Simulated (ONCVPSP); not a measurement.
Plane-wave convergence, ONCV potential for Np (Z = 93)

```
Element                 : neptunium
Generator               : ONCVPSP 4.0.1
Type                    : optimised norm-conserving Vanderbilt (ONCV)
Functional              : PBEsol
Relativity              : scalar-relativistic
Frozen core             : [Xe] 4f14
Valence charge          : 25
Reference configuration : 5d10 5f4 6s2 6p6 6d1 7s2
Partial waves           : 6s+7s: rc 2.50 bohr, ncon 4, nbas 9, qcut 4.4 1/bohr, 2 projectors; 6p: rc 1.95 bohr, ncon 4, nbas 7, qcut 4.3 1/bohr, 2 projectors, debl 3.3 Ha; 5d+6d: rc 1.70 bohr, ncon 4, nbas 8, qcut 8.9 1/bohr, 2 projectors; 5f: rc 1.80 bohr, ncon 3, nbas 8, qcut 10 1/bohr, 1 projector
Local potential         : polynomial inside 1.65 bohr (lpopt 5, dvloc0 6 Ha)
Core correction         : Teter function, fcfact 3.5, rcfact 1.15
```

Question: For each optimised wave give the share of its norm inside rc, the residual kinetic energy above qcut (Ha) and the cutoffs (Ha) for errors of 10, 1, 0.1 and 0.01 mHa per electron.

Answer:

```json
{"wave": "6s", "norm inside rc": "0.977", "residual KE": "1.8e-05", "10 mHa": "2.8", "1 mHa": "6.6", "0.1 mHa": "8.5", "0.01 mHa": "14.9"}
{"wave": "7s", "norm inside rc": "0.108", "residual KE": "3.9e-05", "10 mHa": "2.4", "1 mHa": "6.7", "0.1 mHa": "8.9", "0.01 mHa": "19.4"}
{"wave": "6p", "norm inside rc": "0.654", "residual KE": "5.2e-03", "10 mHa": "7.7", "1 mHa": "28.9", "0.1 mHa": "38.2", "0.01 mHa": "50.8"}
{"wave": "p projector 2", "norm inside rc": "0.104", "residual KE": "1.8e-02", "10 mHa": "10.2", "1 mHa": "24.5", "0.1 mHa": "45.4", "0.01 mHa": "51.8"}
{"wave": "5d", "norm inside rc": "0.989", "residual KE": "1.6e-05", "10 mHa": "28.6", "1 mHa": "33.0", "0.1 mHa": "36.7", "0.01 mHa": "46.2"}
{"wave": "6d", "norm inside rc": "0.093", "residual KE": "1.7e-05", "10 mHa": "25.0", "1 mHa": "31.4", "0.1 mHa": "36.2", "0.01 mHa": "44.4"}
{"wave": "5f", "norm inside rc": "0.781", "residual KE": "2.5e-07", "10 mHa": "31.0", "1 mHa": "36.8", "0.1 mHa": "41.2", "0.01 mHa": "45.0"}
```

The occupied waves need 37 Ha and 41 Ha for 1 and 0.1 mHa. Note: no bound ghost flagged; GHOST(+) flagged for s at 104.8 eV. 1 of 4 tests not solved or not reliable.

The ONCVPSP run behind this needed 9.1 s of wall time on one thread (processor not recorded).
